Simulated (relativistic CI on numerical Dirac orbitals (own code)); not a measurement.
# What each ingredient does to the levels of Bk⁹⁵⁺

Base calculation: Dirac-Coulomb-Breit CI, separate exchange-only KLI orbitals for each configuration, model QED, unscaled Slater integrals.

Configurations in the expansion: 1s², 1s2s, 1s2p, 1s3s, 1s3p, 1s3d, 1s4s, 1s4p, 1s4d, 1s4f, 1s5s, 1s5p, 1s5d, 1s5f, 1s5g, 1s6s, 1s6p, 1s6d, 2s². Levels of other configurations are missing.

Variants: (1) P86 correlation estimate; (2) one mean potential for all configurations. Shifts of the energy above 1s² ¹S0, in eV, for the lowest level and the first level of each name with at least 55 % of one term (blank where a level changes its place among those of its configuration and J or its character, or is not in the variant):

| Level | Base | Δ(1) | Δ(2) |
| --- | --- | --- | --- |
| 1s² ¹S0 | 0 | 0 | 0 |
| 1s2s ³S1 | 108676 | +2 | -3 |
| 1s2p ³P°1 | 108823 | +2 | -3 |
| 1s2p ³P°0 | 108964 | +2 | -4 |
| 1s2s ¹S0 | 108974 | +2 | -1 |
| 1s2p ³P°2 | 114506 | +2 | -3 |
| 1s2p ¹P°1 | 114574 | +2 | -3 |
| 1s3s ³S1 | 130625 | +3 | -3 |
| 1s3p ³P°1 | 130661 | +3 | -3 |
| 1s3p ³P°0 | 130696 | +3 | -4 |
| 1s3s ¹S0 | 130704 | +3 | -3 |
| 1s3p ³P°2 | 132357 | +3 | -3 |
| 1s3d ³D2 | 132364 | +3 | -3 |
| 1s3d ³D1 | 132374 | +3 | -3 |
| 1s3p ¹P°1 | 132378 | +3 | -3 |
| 1s3d ³D3 | 132781 | +3 | -3 |
| 1s3d ¹D2 | 132787 | +3 | -3 |
| 1s4s ³S1 | 138028 | +3 | -3 |
| 1s4p ³P°1 | 138042 | +3 | -3 |
| 1s4p ³P°0 | 138056 | +3 | -3 |
| 1s4s ¹S0 | 138060 | +3 | -3 |
| 1s4p ³P°2 | 138747 | +3 | -3 |

At this charge energies of transitions that change n are usually good to better than 1 %, and those within a shell (Δn = 0) to a few per cent.

Ionisation energy from the two ground configurations alone: base 146909 eV. The NIST ASD value (theoretical) is 146917 eV.

LS names give the leading component of a level, which can be under half, so a name can repeat, a term be missing and a line seem to break the LS rules.

Time and hardware: 3 timed runs behind this took 1.3 to 1.4 s of wall time each, on one thread (processor not recorded).
